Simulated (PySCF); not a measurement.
SiGePH5O

SiGePH5O is a germylene (divalent Ge1, bonded to 1 O + 1 P), neutral, singlet. The structure, one conformer, was relaxed in the gas phase by PBE0-D3(BJ)/def2-SVP. No frequency run checks that it is a minimum.

The strong deshielding of the divalent centre rests on a low-lying excitation, and density functionals tend to overstate it.

SMILES: [OH][Ge][PH][SiH3]

Coordinates in Å:
```
Ge1     1.136   -0.551    1.596
O2      2.569    0.501    1.436
P3      0.554   -0.738   -0.726
Si4    -1.624   -0.213   -0.474
H5      2.807    0.794    0.548
H6      0.999    0.563   -1.124
H7     -1.878    1.008    0.355
H8     -2.247   -0.006   -1.816
H9     -2.271   -1.381    0.197
```

Shieldings: GIAO PBE0/pcSseg-2. Shifts are against computed references at the same level: H TMS (σ 31.24 ppm), Si TMS (σ 341.3 ppm). Core levels by delta-SCF with SCAN, pcX-2 on the ionised atom and pcseg-1 elsewhere, spin-free X2C (2p3/2 is the spin-free 2p value less a third of a first-order spin-orbit splitting); from the vacuum level, for chosen atoms.

(1) Give the NMR and core-level values of the distinct atoms.

(2) By CAM-B3LYP/def2-SVPD (TDDFT singlets, Tamm-Dancoff triplets, ionisation by delta-SCF), where does absorption start, and what does vertical ionisation take?

## Answers

(1) 
```json
{"atoms": "Ge1", "bonded to": "1 O + 1 P", "σ (ppm)": "452.8", "δ (ppm)": "-", "core level (eV)": "-"}
{"atoms": "O2", "bonded to": "1 Ge + 1 H", "σ (ppm)": "46.2", "δ (ppm)": "-", "core level (eV)": "1s 538.01"}
{"atoms": "P3", "bonded to": "1 Ge + 1 Si + 1 H", "σ (ppm)": "421.6", "δ (ppm)": "-", "core level (eV)": "2p3/2 135.61"}
{"atoms": "Si4", "bonded to": "1 P + 3 H", "σ (ppm)": "429.2", "δ (ppm)": "-87.9", "core level (eV)": "2p3/2 106.82"}
{"atoms": "H5", "bonded to": "1 O", "σ (ppm)": "24.00", "δ (ppm)": "7.25", "core level (eV)": "-"}
{"atoms": "H6", "bonded to": "1 P", "σ (ppm)": "28.54", "δ (ppm)": "2.71", "core level (eV)": "-"}
{"atoms": "H7 H8 H9", "bonded to": "1 Si", "σ (ppm)": "26.93", "δ (ppm)": "4.32", "core level (eV)": "-"}
```

Values are those of this one static structure, with the three H of a rotating XH3 group averaged; atoms that internal rotation interchanges would show their mean in an NMR spectrum.

(2) The lowest singlet lies at 3.03 eV (f 0.010), the strongest of the first 6 at 5.65 eV (f 0.034), the lowest triplet at 2.19 eV; vertical ionisation takes 8.54 eV.

Shieldings and excitations lack spin-orbit coupling, which matters at and next to atoms heavier than Zn.

Timing: 3 timed runs behind this (inputs of 9 atoms) needed 16 to 48 s of wall time each, on one thread of Arm Neoverse V1. Among them: PBE0/pcSseg-2 NMR shielding, 40 s; TDDFT CAM-B3LYP/def2-SVPD, 48 s. The times give a sense of scale, and aren't a controlled comparison. The hosts were shared with other jobs, which can slow a run.
